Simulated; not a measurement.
Species: C₂HNO, SMILES `[C-]#[N+][C]O` (charge 0, multiplicity 1).

Give a relaxed geometry from the program with PBE0-D3(BJ)/def2-TZVP.

Several could match; the one computed here: the end point of this relaxation, the planar singlet carbene with H5 cis to N2 about the C3–O4 bond (other conformers can exist; outside a Z-matrix the atoms follow the SMILES, hydrogens last).
Bonds (Å): C1–N2 1.180, N2–C3 1.373, C3–O4 1.295, O4–H5 0.978. Angles (°): C1–N2–C3 166.7, N2–C3–O4 110.9, C3–O4–H5 114.2.
